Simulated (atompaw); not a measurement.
**Scattering properties, PAW (atompaw) potential for molybdenum (Mo)**

```json
{
 "Element": "molybdenum",
 "Generator": "atompaw 4.2.0.5",
 "Type": "PAW",
 "Functional": "PBE",
 "Relativity": "scalar-relativistic",
 "Frozen core": "[Ar] 3d10",
 "Valence charge": "14",
 "Reference configuration": "4s2 4p6 4d5 5s0.75 5p0.25",
 "Partial waves": "4s (bound): rc 1.55 bohr; 5s (bound): rc 1.55 bohr; 4p (bound): rc 2.00 bohr; 5p (bound): rc 2.45 bohr; 4d (bound): rc 2.45 bohr; 4d channel at 1.35 Ry: rc 1.75 bohr",
 "Local potential": "vpsmatchnc scheme with l = 3 at 1 Ry, radius 1.90 bohr",
 "Core correction": "smooth core density matched at 2.00 bohr",
 "Augmentation charge": "besselshape compensation charge, radius 2.30 bohr; PAW radius 2.45 bohr; waves and projectors: custom rrkj vanderbiltortho"
}
```

The phase is arctan(r·u′/u) with u = r·R(r), unwrapped; energies in Ry, scanned from -7 to 5 Ry. A pole is an energy at which the radial function vanishes at the test radius. The pseudo phase is shifted by a multiple of π to meet the all-electron one at the reference energy, and phase errors are pseudo minus all-electron; the curves can meet again beyond the range given. Levels narrower than the energy grid can be missing from the lists of poles.

Task: For each channel, where are the poles, and over which energies does the pseudopotential scatter like the atom?

Result:

```
channel  radius (bohr)  reference energy (Ry)  poles, all-electron  poles, pseudo  unbroken range about the reference energy with phases within 0.05 rad  phase error 1 Ry above the reference energy (rad)
      s           2.47                  -0.32          -4.69, 3.42    -4.69, 3.40                                                        the whole range                                             -0.000
      p           2.47                  -0.09          -2.70, 4.78    -2.70, 2.27                                                              below 0.7                                             -0.128
      d           2.47                  -0.30                 0.36     0.36, 3.30                                                              below 2.4                                             -0.001
```

Phases in the s channel:

| E (Ry) | all-electron | pseudo |
| --- | --- | --- |
| -7.00 | 1.398 | 1.398 |
| -6.76 | 1.393 | 1.393 |
| -6.52 | 1.388 | 1.388 |
| -6.28 | 1.382 | 1.382 |
| -6.04 | 1.375 | 1.375 |
| -5.80 | 1.366 | 1.366 |
| -5.56 | 1.353 | 1.353 |
| -5.32 | 1.333 | 1.333 |
| -5.08 | 1.284 | 1.284 |
| -4.84 | 0.629 | 0.628 |
| -4.60 | -1.662 | -1.662 |
| -4.36 | -1.730 | -1.730 |
| -4.12 | -1.756 | -1.756 |
| -3.88 | -1.773 | -1.773 |
| -3.64 | -1.788 | -1.788 |
| -3.40 | -1.802 | -1.802 |
| -3.16 | -1.815 | -1.815 |
| -2.92 | -1.831 | -1.831 |
| -2.68 | -1.847 | -1.847 |
| -2.44 | -1.866 | -1.866 |
| -2.20 | -1.888 | -1.888 |
| -1.96 | -1.914 | -1.914 |
| -1.72 | -1.945 | -1.945 |
| -1.48 | -1.985 | -1.985 |
| -1.24 | -2.035 | -2.035 |
| -1.00 | -2.103 | -2.103 |
| -0.76 | -2.197 | -2.197 |
| -0.52 | -2.336 | -2.336 |
| -0.28 | -2.550 | -2.550 |
| -0.04 | -2.879 | -2.879 |
| 0.20 | -3.316 | -3.316 |
| 0.44 | -3.733 | -3.733 |
| 0.68 | -4.031 | -4.031 |
| 0.92 | -4.223 | -4.223 |
| 1.16 | -4.349 | -4.349 |
| 1.40 | -4.436 | -4.436 |
| 1.64 | -4.500 | -4.500 |
| 1.88 | -4.548 | -4.549 |
| 2.12 | -4.587 | -4.587 |
| 2.36 | -4.618 | -4.618 |
| 2.60 | -4.644 | -4.645 |
| 2.84 | -4.667 | -4.668 |
| 3.08 | -4.687 | -4.688 |
| 3.32 | -4.705 | -4.706 |
| 3.56 | -4.722 | -4.723 |
| 3.80 | -4.737 | -4.739 |
| 4.04 | -4.752 | -4.755 |
| 4.28 | -4.766 | -4.770 |
| 4.52 | -4.781 | -4.787 |
| 4.76 | -4.795 | -4.804 |
| 5.00 | -4.811 | -4.826 |

Cost: the atompaw run behind this needed 4.7 s (wall time) on one thread (processor not recorded).
